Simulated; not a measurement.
One composition, many first guesses: H2Sb, drawn as [SbH2]. Multiplicity 2 throughout.

Atoms are numbered as in this geometry, which each start damages in one way:

```xyz
3

Sb     0.0183     0.8259     0.0345
H     -1.1955    -0.3897    -0.0050
H      1.1772    -0.4362    -0.0295
```
Charge 0, spin multiplicity 2.

The numbers are results of frozen-core MP2/def2-TZVP with def2 ECPs, unrestricted, not measurements.

```csv
,start,first stationary point,final structure,point group,ΔE (kcal/mol)
A,"every atom displaced at random, sigma 0.10 A",minimum,same bonds,C2v,0.0
B,all coordinates scaled by 0.88,minimum,same bonds,C2v,0.0
C,bond Sb1-H2 stretched by 1.4 A,minimum,same bonds,C2v,0.0
D,bond Sb1-H3 stretched by 1.4 A,minimum,same bonds,C2v,0.0
E,"every atom displaced at random, sigma 0.40 A",minimum,same bonds,C2v,0.0
F,"every atom displaced at random, sigma 0.30 A",minimum,same bonds,C2v,0.0
G,all coordinates scaled by 1.25,minimum,same bonds,C2v,0.0
H,"every atom displaced at random, sigma 0.20 A",minimum,same bonds,C2v,0.0
```

ΔE is the electronic energy of the final structure above the lowest one found. Bonds are judged by distance (1.2 times the sum of covalent radii, 1.32 for bridging hydrogen, 1.5 where pieces are held stiffly; atoms across a flat four-ring of two O, N, S or halogen bridges, and doubly bridged s-block atoms, are not joined). An optimiser finds the nearest stationary point, so a lower structure may exist.
Spin–orbit coupling is left out, which matters for heavy atoms.
